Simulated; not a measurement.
Species: the einsteinium ion Es94+. Configuration: [He] 2s2 2p1.

Method: scalar-relativistic Kohn-Sham, PBE, spin-polarised, spherical densities, finite nucleus; open shells are filled with parallel spins first (spin-orbit coupling, left out, can overturn this in heavy ions); Fermi nuclear charge, rms radius 5.85 fm (estimated from 0.836 A^(1/3) + 0.57 fm); computed with a radial shooting solver on a logarithmic mesh with Libxc functionals.

Energy parts (hartree):
part                       energy
total                 -15606.0724
kinetic                21562.8619
electron-nucleus      -37448.9431
Hartree                  401.1797
exchange-correlation    -121.1709

Orbitals (lengths in bohr, moments of r in powers of bohr; r(90%) holds 90 % of the orbital's charge):
| orbital | occ. | eigenvalue (hartree) | <r> | r(90%) |
|---|---|---|---|---|
| 1s up | 1 | -5594.870 | 0.01216 | 0.0227 |
| 1s down | 1 | -5593.809 | 0.01216 | 0.0227 |
| 2s up | 1 | -1412.252 | 0.04968 | 0.0776 |
| 2s down | 1 | -1410.043 | 0.04971 | 0.0777 |
| 2p up | 1 | -1226.917 | 0.04675 | 0.0762 |
| 2p down | 0 | -1224.535 | 0.04678 | 0.0763 |

The highest occupied level is 2p up at -33386 eV. The spin density at the nucleus is -767 e/bohr^3 (1s -1978, 2s 1211). For comparison, the ionisation energy in NIST's Atomic Spectra Database is 38100 eV (theoretical). In exact Kohn-Sham theory the highest level is minus the ionisation energy, but local and semilocal functionals leave it too shallow, through self-interaction and a potential that decays too fast; potentials with the right tail come closer. The electron density at the nucleus is 1.216e+07 e/bohr^3 (large components only). The density falls to 0.001 e/bohr^3 at r = 0.22 bohr.

Run time: the calculation behind this needed 0.07 s of wall time on one thread (processor not recorded).
